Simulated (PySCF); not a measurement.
Compound: C2H6OSSi.
Atom-mapped SMILES: `[CH3:1][C:2](=[O:3])[S:4][SiH3:5]` (hydrogens: H6, H7, H8 on C1; H9, H10, H11 on Si5)

Computed by this run: PBE0-D3(BJ)/def2-SVP geometry optimisation, gas phase in PySCF; density fitting, grid level 1; the optimiser is geomeTRIC in internal coordinates, started from a GFN2-xTB structure with every atom displaced at random (about 0.01 Å).

Step 0: E = -22911.6352 eV
```
atom  x, y, z in Å  |  force x, y, z in eV/Å
C1     -1.9920    0.3315    0.5348   -0.602   1.791  -0.341
C2     -0.5892    0.1708    0.1377    0.862   0.047  -0.472
O3     -0.0969    0.6031   -0.8869   -0.531   0.251  -0.185
S4      0.4572   -0.7182    1.2267    0.063  -0.372   0.556
Si5     2.0926   -0.4102   -0.1790   -0.359  -0.042   1.308
H6     -2.0665    0.8765    1.4859    0.070  -0.097   0.141
H7     -2.5306    0.9280   -0.2278    0.190  -0.248   0.133
H8     -2.4646   -0.6123    0.6497   -0.617  -1.281   0.224
H9      3.1477   -1.1035    0.5788    0.516  -0.215  -0.002
H10     2.3431    1.0222   -0.1744    0.343   0.547  -0.326
H11     1.7373   -1.1138   -1.3763    0.066  -0.381  -1.037
```

Task: Estimate the geometry and energy of step 1. (The exact step hangs on the optimiser's Hessian estimate; all steps are aligned on step 0, rigid shifts and turns removed.)

Result: E = -22911.8534 eV, largest force 0.518 eV/Å
```
atom  x, y, z in Å  |  force x, y, z in eV/Å
C1     -2.0576    0.3484    0.5518   -0.166   0.102   0.026
C2     -0.6379    0.2129    0.0992    0.066   0.084  -0.212
O3     -0.2214    0.6751   -0.9357   -0.031   0.010  -0.011
S4      0.4471   -0.6913    1.1917   -0.006  -0.059   0.077
Si5     2.1621   -0.4459   -0.1303   -0.255  -0.058   0.447
H6     -2.1020    0.8698    1.5171    0.029  -0.038   0.122
H7     -2.6178    0.9314   -0.1898    0.027  -0.031  -0.061
H8     -2.5233   -0.6389    0.6769    0.019  -0.053   0.044
H9      3.2322   -1.1539    0.6197    0.129  -0.067  -0.004
H10     2.4823    0.9923   -0.2262    0.111   0.147  -0.155
H11     1.8744   -1.1257   -1.4050    0.078  -0.036  -0.272
```

The energy changes by -0.2181 eV. The first-order estimate −F·Δx gives -0.3581 eV and the mean of the old and new forces, exact on a quadratic surface, -0.2193 eV. The step makes an angle of 72° with the force vector and moves no atom by more than 0.152 Å.

What follows is the cost of the whole optimisation. Hardware: one thread, Arm Neoverse V2 (aarch64), no GPU (shared host). Cost: 25 s, 0.45 GiB resident at most.
